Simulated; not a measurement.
**Molecular dynamics of C$_{3}$H$_{10}$BN**

The input (input.yaml):

```yaml
crystal:
  periodic: [false, false, false]
  atoms:
    - { symbol: C, position_ang: [-1.905536, 0.177353, 0.732355] }
    - { symbol: B, position_ang: [-0.369851, 0.245663, 1.009118] }
    - { symbol: C, position_ang: [0.692742, 0.327569, -0.151651] }
    - { symbol: C, position_ang: [1.524201, -0.983113, -0.101044] }
    - { symbol: "N", position_ang: [0.102443, 0.450342, -1.489011] }
    - { symbol: H, position_ang: [-2.278682, 1.2145, 0.62555] }
    - { symbol: H, position_ang: [-2.116919, -0.321373, -0.223489] }
    - { symbol: H, position_ang: [-2.492198, -0.277217, 1.538696] }
    - { symbol: H, position_ang: [0.064361, 0.234011, 2.133803] }
    - { symbol: H, position_ang: [1.402906, 1.153567, 0.092777] }
    - { symbol: H, position_ang: [2.285545, -0.973969, -0.893902] }
    - { symbol: H, position_ang: [0.875581, -1.849931, -0.274841] }
    - { symbol: H, position_ang: [2.035077, -1.095897, 0.86208] }
    - { symbol: H, position_ang: [0.773846, 0.487603, -2.249946] }
    - { symbol: H, position_ang: [-0.615418, 1.160192, -1.581096] }
basis:
  gaussian: { orbitals: "6-31G" }
hamiltonian:
  xc: r2scan
md:
  timestep: 0.5
  n_steps: 35
  ensemble: nve
  temperature: 700.0
  initial_velocities: maxwell_boltzmann
  seed: 548186
scf:
  lower_state_search: "off"
```

Run as:

```bash
$ dft run input.yaml --threads 2 --pin off --max-ram 3072MiB --backend cpu --events-out ev --progress --plain --runs-dir out
```

It starts from a relaxed structure.

Output, in part (step lines, the closing report, with atoms numbered from 0):

```
md step     0: t =     0.00 fs  T =   700.0 K  F+E_penalty+E_count = -5435.08212259 eV  E_kin = 1.176266 eV  conserved = -5433.90585660 eV  (16 SCF iters)
md step     1: t =     0.50 fs  T =   676.5 K  F+E_penalty+E_count = -5435.04162225 eV  E_kin = 1.136804 eV  conserved = -5433.90481779 eV  (18 SCF iters)
md step     2: t =     1.00 fs  T =   613.6 K  F+E_penalty+E_count = -5434.93372715 eV  E_kin = 1.031068 eV  conserved = -5433.90265909 eV  (18 SCF iters)
md step     3: t =     1.50 fs  T =   530.5 K  F+E_penalty+E_count = -5434.79150848 eV  E_kin = 0.891381 eV  conserved = -5433.90012793 eV  (19 SCF iters)
md step     4: t =     2.00 fs  T =   450.0 K  F+E_penalty+E_count = -5434.65420333 eV  E_kin = 0.756170 eV  conserved = -5433.89803331 eV  (19 SCF iters)
md step     5: t =     2.50 fs  T =   391.2 K  F+E_penalty+E_count = -5434.55441864 eV  E_kin = 0.657388 eV  conserved = -5433.89703023 eV  (19 SCF iters)
md step     6: t =     3.00 fs  T =   363.4 K  F+E_penalty+E_count = -5434.50792726 eV  E_kin = 0.610589 eV  conserved = -5433.89733786 eV  (19 SCF iters)
md step     7: t =     3.50 fs  T =   363.9 K  F+E_penalty+E_count = -5434.51018256 eV  E_kin = 0.611529 eV  conserved = -5433.89865312 eV  (19 SCF iters)
md step     8: t =     4.00 fs  T =   381.1 K  F+E_penalty+E_count = -5434.54076301 eV  E_kin = 0.640376 eV  conserved = -5433.90038652 eV  (19 SCF iters)
md step     9: t =     4.50 fs  T =   399.0 K  F+E_penalty+E_count = -5434.57239679 eV  E_kin = 0.670408 eV  conserved = -5433.90198838 eV  (19 SCF iters)
md step    10: t =     5.00 fs  T =   402.7 K  F+E_penalty+E_count = -5434.57983417 eV  E_kin = 0.676764 eV  conserved = -5433.90306999 eV  (19 SCF iters)
md step    11: t =     5.50 fs  T =   382.8 K  F+E_penalty+E_count = -5434.54655205 eV  E_kin = 0.643245 eV  conserved = -5433.90330693 eV  (19 SCF iters)
md step    12: t =     6.00 fs  T =   337.9 K  F+E_penalty+E_count = -5434.47019732 eV  E_kin = 0.567796 eV  conserved = -5433.90240129 eV  (19 SCF iters)
md step    13: t =     6.50 fs  T =   277.6 K  F+E_penalty+E_count = -5434.36679153 eV  E_kin = 0.466427 eV  conserved = -5433.90036404 eV  (19 SCF iters)
md step    14: t =     7.00 fs  T =   221.1 K  F+E_penalty+E_count = -5434.26948708 eV  E_kin = 0.371560 eV  conserved = -5433.89792729 eV  (19 SCF iters)
md step    15: t =     7.50 fs  T =   190.6 K  F+E_penalty+E_count = -5434.21659931 eV  E_kin = 0.320212 eV  conserved = -5433.89638713 eV  (19 SCF iters)
md step    16: t =     8.00 fs  T =   199.6 K  F+E_penalty+E_count = -5434.23208592 eV  E_kin = 0.335458 eV  conserved = -5433.89662779 eV  (19 SCF iters)
md step    17: t =     8.50 fs  T =   246.4 K  F+E_penalty+E_count = -5434.31245194 eV  E_kin = 0.414064 eV  conserved = -5433.89838771 eV  (19 SCF iters)
md step    18: t =     9.00 fs  T =   315.2 K  F+E_penalty+E_count = -5434.43034481 eV  E_kin = 0.529692 eV  conserved = -5433.90065299 eV  (19 SCF iters)
md step    19: t =     9.50 fs  T =   385.1 K  F+E_penalty+E_count = -5434.54966612 eV  E_kin = 0.647175 eV  conserved = -5433.90249110 eV  (19 SCF iters)
md step    20: t =    10.00 fs  T =   438.4 K  F+E_penalty+E_count = -5434.64020430 eV  E_kin = 0.736755 eV  conserved = -5433.90344976 eV  (19 SCF iters)
md step    21: t =    10.50 fs  T =   465.3 K  F+E_penalty+E_count = -5434.68534347 eV  E_kin = 0.781858 eV  conserved = -5433.90348541 eV  (19 SCF iters)
md step    22: t =    11.00 fs  T =   464.5 K  F+E_penalty+E_count = -5434.68333612 eV  E_kin = 0.780585 eV  conserved = -5433.90275064 eV  (19 SCF iters)
md step    23: t =    11.50 fs  T =   442.5 K  F+E_penalty+E_count = -5434.64510866 eV  E_kin = 0.743639 eV  conserved = -5433.90146938 eV  (19 SCF iters)
md step    24: t =    12.00 fs  T =   410.9 K  F+E_penalty+E_count = -5434.59050043 eV  E_kin = 0.690531 eV  conserved = -5433.89996942 eV  (19 SCF iters)
md step    25: t =    12.50 fs  T =   383.3 K  F+E_penalty+E_count = -5434.54274561 eV  E_kin = 0.644012 eV  conserved = -5433.89873328 eV  (19 SCF iters)
md step    26: t =    13.00 fs  T =   370.5 K  F+E_penalty+E_count = -5434.52081545 eV  E_kin = 0.622542 eV  conserved = -5433.89827334 eV  (19 SCF iters)
md step    27: t =    13.50 fs  T =   376.6 K  F+E_penalty+E_count = -5434.53164561 eV  E_kin = 0.632801 eV  conserved = -5433.89884445 eV  (19 SCF iters)
md step    28: t =    14.00 fs  T =   396.5 K  F+E_penalty+E_count = -5434.56644357 eV  E_kin = 0.666208 eV  conserved = -5433.90023599 eV  (19 SCF iters)
md step    29: t =    14.50 fs  T =   417.9 K  F+E_penalty+E_count = -5434.60403273 eV  E_kin = 0.702192 eV  conserved = -5433.90184075 eV  (19 SCF iters)
md step    30: t =    15.00 fs  T =   426.9 K  F+E_penalty+E_count = -5434.62023025 eV  E_kin = 0.717312 eV  conserved = -5433.90291820 eV  (19 SCF iters)
md step    31: t =    15.50 fs  T =   414.4 K  F+E_penalty+E_count = -5434.59925140 eV  E_kin = 0.696342 eV  conserved = -5433.90290961 eV  (19 SCF iters)
md step    32: t =    16.00 fs  T =   381.0 K  F+E_penalty+E_count = -5434.54205092 eV  E_kin = 0.640256 eV  conserved = -5433.90179466 eV  (19 SCF iters)
md step    33: t =    16.50 fs  T =   336.8 K  F+E_penalty+E_count = -5434.46618947 eV  E_kin = 0.565894 eV  conserved = -5433.90029525 eV  (19 SCF iters)
md step    34: t =    17.00 fs  T =   294.8 K  F+E_penalty+E_count = -5434.39483730 eV  E_kin = 0.495408 eV  conserved = -5433.89942917 eV  (19 SCF iters)
md step    35: t =    17.50 fs  T =   263.3 K  F+E_penalty+E_count = -5434.34198626 eV  E_kin = 0.442475 eV  conserved = -5433.89951081 eV  (19 SCF iters)
Total energy: -5434.34199395 eV, -199.7083847485 hartree
Atom 0 at    -1.902070     0.245720     0.796344 Å, force    -2.592048    -2.018381    -0.452343 eV/Å
Atom 1 at    -0.399473     0.156464     1.034533 Å, force     1.271467     0.416873     0.096080 eV/Å
Atom 2 at     0.660120     0.390419    -0.120579 Å, force     1.401008    -0.684951    -2.685788 eV/Å
Atom 3 at     1.509916    -0.906061    -0.115369 Å, force     1.487075    -0.798154     2.407745 eV/Å
Atom 4 at     0.166755     0.372105    -1.566590 Å, force    -3.377912     1.116296     3.122630 eV/Å
Atom 5 at    -2.396363     1.193646     0.992557 Å, force     0.232798     0.698116     0.100409 eV/Å
Atom 6 at    -2.187877    -0.021156    -0.261496 Å, force     0.574030     0.427324     0.508316 eV/Å
Atom 7 at    -2.561709    -0.476382     1.393621 Å, force     1.062796     0.688005    -0.232237 eV/Å
Atom 8 at     0.151269    -0.177581     2.082067 Å, force    -0.556624     0.311374    -0.267482 eV/Å
Atom 9 at     1.389641     1.244704    -0.068409 Å, force    -0.530151    -0.261575     0.912885 eV/Å
Atom 10 at     2.340746    -0.982030    -0.845645 Å, force    -0.225878     0.615997     0.224972 eV/Å
Atom 11 at     0.897702    -1.760357    -0.326880 Å, force    -0.851366    -0.600186    -0.324704 eV/Å
Atom 12 at     1.927630    -1.141995     0.940347 Å, force    -0.247054     0.596609    -1.546812 eV/Å
Atom 13 at     0.804909     0.288183    -2.276712 Å, force     2.394634    -0.362050    -1.807099 eV/Å
Atom 14 at    -0.490215     1.126541    -1.756386 Å, force    -0.042776    -0.145296    -0.056573 eV/Å
Dipole moment:     0.017462     0.242426    -0.101626 e Å
```

The run went to its last step. The conserved energy stayed within 0.64 meV per atom of its start (net change 0.42 meV per atom), so the integration is sound. A run of 0.018 ps of so small a system gives no equilibrium averages. Limits of this set-up: no polarisation functions.

The same pairs are bonded in the first frame and the last. Pairs count as bonded within 1.25 times the sum of covalent radii (0.12 Å more for H–H).

Last frame:

```xyz
15
Properties=species:S:1:pos:R:3
C -1.902 0.246 0.796
B -0.400 0.157 1.034
C 0.660 0.390 -0.121
C 1.510 -0.906 -0.115
N 0.167 0.372 -1.567
H -2.396 1.194 0.993
H -2.188 -0.021 -0.262
H -2.562 -0.476 1.394
H 0.151 -0.178 2.082
H 1.390 1.245 -0.068
H 2.341 -0.982 -0.846
H 0.898 -1.760 -0.327
H 1.928 -1.142 0.940
H 0.805 0.288 -2.277
H -0.490 1.127 -1.756
```

The run took 2.1 min on 2 threads of Arm Neoverse N1, on a shared host, peak memory 0.12 GiB.
